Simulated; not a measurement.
B₈C, relaxed as a singlet with RKS PBE0-D4/def2-SVP, starting from the GFN2-xTB geometry. Force threshold 0.02 eV/Å.

The restricted singlet is unstable towards broken spin symmetry in Hartree–Fock (as tested in another run); at PBE0-D4/def2-SVP this wasn't settled. The structure comes from a short search, and lower isomers may exist.

Start:

Cartesian coordinates in Å:
```
C -1.502 0.347 0.430
B -0.067 -1.769 1.046
B 0.084 -0.230 0.097
B 1.251 -1.510 0.346
B 1.703 -0.338 -0.519
B -1.326 -0.901 1.076
B -1.276 1.518 -0.338
B -0.022 1.912 -1.093
B 1.156 0.971 -1.044
```

| step | energy (eV) | largest force component (eV/Å) | SCF passes |
| --- | --- | --- | --- |
| 1 | -6426.1366 | 1.285 | 21 |
| 2 | -6426.2517 | 0.981 | 28 |
| 3 | -6426.3297 | 0.546 | 28 |
| 4 (rejected) | -6426.3116 | 0.641 | 31 |
| 5 | -6426.3668 | 0.156 | 28 |
| 6 | -6426.3672 | 0.101 | 28 |
| 7 | -6426.3722 | 0.020 | 26 |

Force components are those of the run's own axes.

End:

Cartesian coordinates in Å:
```
C -1.611 0.324 0.492
B -0.074 -1.804 1.067
B 0.011 -0.005 -0.002
B 1.225 -1.487 0.342
B 1.764 -0.352 -0.534
B -1.327 -0.913 1.083
B -1.274 1.435 -0.291
B 0.007 1.817 -1.053
B 1.280 0.985 -1.104
```

Bonds formed: B3–B7 (atoms count from 1).

No frequencies were taken in this run, so the end may be a saddle point.

It took 22 s on 2 threads of AMD EPYC 7R13 on a shared host.
